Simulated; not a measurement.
An input meant for Ge₃C₂ (charge 0, singlet).

```yaml
crystal:
  periodic: [false, false, false]
  atoms:
    - {symbol: Ge, position_ang: [1.968977, -0.717064, -1.167907]}
    - {symbol: Ge, position_ang: [-2.011507, 0.809412, 1.160213]}
    - {symbol: Ge, position_ang: [0.009036, -1.241270, 0.524369]}
    - {symbol: C, position_ang: [-0.540710, 0.775654, 0.073093]}
    - {symbol: C, position_ang: [0.574205, 0.373268, -0.589768]}
basis:
  gaussian: {orbitals: def2-SVPD}
hamiltonian: {xc: {name: HF}}
correlation: {method: mp2, frozen_orbitals: {Ge: 9}}
```

```sh
$ dft run in.yaml --threads 4 --pin off --events-out ev --progress --plain --max-ram 8704MiB
```

It prints (some lines left out):

```
Functional definition: HF
Error: "frozen_orbitals" has no count for C
```

What is wrong with this run?

Frozen orbitals are typed for one element alone, and the program wants a count for each (the count typed has to fit that element's core, too). The input was rejected before any iteration.

Time and hardware: the calculation behind this (5 atoms in its input) lasted 0.05 s of wall time on 4 threads of Intel Xeon at 2.7 GHz. The host was shared, and the program was a development build.
